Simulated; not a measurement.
# A geometry optimisation of CH4FGaO+ with PBE0-D3(BJ)/def2-SVP

The starting geometry of this gas-phase doublet was optimised with r2SCAN-D4.

```yaml
atoms:
  - { symbol: C, position_ang: [1.1668, 1.0617, -1.4926] }
  - { symbol: F, position_ang: [1.3637, -0.4182, 0.8141] }
  - { symbol: Ga, position_ang: [2.4474, 1.0315, 0.1741] }
  - { symbol: O, position_ang: [0.2577, -0.0212, -1.1632] }
  - { symbol: H, position_ang: [-0.6847, 0.2207, -1.2253] }
  - { symbol: H, position_ang: [0.6291, -0.4132, -0.1128] }
  - { symbol: H, position_ang: [1.7312, 0.8055, -2.4004] }
  - { symbol: H, position_ang: [0.6426, 2.0225, -1.5885] }
```

Where would you expect an optimisation with PBE0-D3(BJ)/def2-SVP to take it?

A bond breaks, giving a structure given below by its coordinates. Distances that change by over a tenth: C1–Ga3 (2.10 → 2.49 Å), F2–Ga3 (1.92 → 2.23 Å), F2–H6 (1.18 → 0.96 Å). Contacts that open: O4–H6 (1.18 → 1.69 Å).

The energy falls by 0.15 eV over 19 steps:

```tsv
step	E − E(last) (eV)
1	0.154
3	0.150
5	0.144
7	0.119
9	0.091
11	0.046
13	0.012
15	0.000
17	0.000
19	0.000
```

Final geometry (Å):

```xyz
8

C     1.0138    1.0485   -1.6210
F     1.5053   -0.6687    0.6733
Ga    2.4109    1.3529    0.4233
O     0.0916    0.1344   -1.2395
H    -0.7916    0.5185   -1.1228
H     0.8208   -0.7385    0.0100
H     1.8468    0.6059   -2.1830
H     0.6561    2.0364   -1.9350
```

The end wasn't checked by frequencies. Open shells are spin-unrestricted. Run with an electronic-structure code, 110 s on 2 threads of Intel(R) Xeon(R) Platinum 8488C (Sapphire Rapids), on a shared host.
